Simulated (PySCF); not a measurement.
## Ionisation energy of Cm⁵⁶⁺ by level of theory

Cm⁵⁶⁺ [Kr] 4d4 (5D) → Cm⁵⁷⁺ [Kr] 4d3 (4F), as a difference of total energies. All numbers are calculated (PySCF 2.14, scalar relativity by spin-free X2C-1e, in an even-tempered Gaussian basis (18 s from 8.3 bohr⁻², ratio 2.5; 14 p from 11 bohr⁻², ratio 2.5; 8 d from 11 bohr⁻², ratio 2.5; 4 f from 46 bohr⁻², ratio 2.7; 3 g from 69 bohr⁻², ratio 2.7)). The calculations carry no spin-orbit coupling.

```json
{"method": "UHF", "ionisation energy (eV)": "3478.9"}
{"method": "revPBE", "ionisation energy (eV)": "3479.9"}
{"method": "MN15", "ionisation energy (eV)": "3481.8"}
```

Spin-orbit coupling is strong in these open shells (close to jj coupling). The scalar numbers leave it out and a first-order estimate fails, so it can dominate the gap to the real levels.

Breit and QED terms and the two-electron picture change are absent.

For comparison: 3515 ± 5 eV (theoretical estimate listed by NIST; NIST Atomic Spectra Database, ionization energies).
